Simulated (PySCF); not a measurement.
Compound: C7H5F2N.
Structure used (GFN2-xTB), in Å, numbered top down from 1:
```
atom  x, y, z in Å
C1     2.404   -1.865    0.134
C2     1.593   -1.051   -0.204
C3     0.623   -0.074   -0.584
C4     0.201    0.994    0.413
C5     0.768    0.992    1.717
N6     1.224    0.987    2.765
C7    -0.746   -0.122    0.038
C8    -1.955    0.201   -0.802
F9    -1.670    1.140   -1.737
F10   -2.949    0.719   -0.038
H11    3.121   -2.576    0.417
H12    0.687    0.243   -1.620
H13   -0.006    1.985    0.023
H14   -0.940   -0.884    0.783
H15   -2.362   -0.680   -1.325
```

Vertical excitations from PySCF (density fitting, frozen core in the response, grid level 2 and gas phase unless stated; continuum runs use non-equilibrium linear response for the excitations) on a GFN2-xTB geometry. Reference run:

| settings | S1, eV (f) | S2, eV (f) | S3, eV (f) | S4, eV (f) | S5, eV (f) | S6, eV (f) | T1, eV (Tamm–Dancoff) | mean α (au) |
| --- | --- | --- | --- | --- | --- | --- | --- | --- |
| CAM-B3LYP/def2-SVPD, full TDDFT, 8 singlets | 6.41 (0.001) | 6.66 (0.021) | 6.69 (0.006) | 7.39 (0.003) | 7.64 (0.025) | 7.69 (0.041) | 5.30 | 81.7 |

Task: What do these settings give: PBE0/6-31G, IEF-PCM acetonitrile, start guess vsap, TDA, 12 singlets?

Result: 
```csv
settings,"S1, eV (f)","S2, eV (f)","S3, eV (f)","S4, eV (f)","S5, eV (f)","S6, eV (f)","T1, eV (Tamm–Dancoff)",mean α (au)
"PBE0/6-31G, IEF-PCM acetonitrile, start guess vsap, TDA, 12 singlets",6.67 (0.011),6.90 (0.060),6.96 (0.010),7.41 (0.008),7.62 (0.014),7.69 (0.015),5.39,81.3
```

S1 moves by +0.26 eV; functional, basis, environment and response scheme change together, so the shift can't be laid on one. States are counted by energy in each run and needn't keep their character from row to row.

Task: Give the leading configurations of S1 (H = HOMO, L = LUMO) and the HOMO–LUMO gap of each run.

Result: 
```
                                                            settings          S1 configurations (weight)  S1 (eV)  orbital gap (eV)  S1 − gap (eV)
                         CAM-B3LYP/def2-SVPD, full TDDFT, 8 singlets  H→L+1 0.30, H→L+3 0.14, H→L+6 0.13     6.41             10.36          -3.95
PBE0/6-31G, IEF-PCM acetonitrile, start guess vsap, TDA, 12 singlets    H−1→L 0.33, H→L 0.24, H→L+2 0.14     6.67              8.08          -1.41
```

The species at its GFN2-xTB geometry (one conformer only).

Cost: of two timed runs behind this (inputs of 15 atoms), the shorter needed 31 s of wall time and the longer 3.5 min, on one thread of Intel Xeon at 2.5 GHz (where recorded). For example: TDDFT CAM-B3LYP/def2-SVPD, 3.5 min. Some hosts were shared with other jobs, which can slow a run.
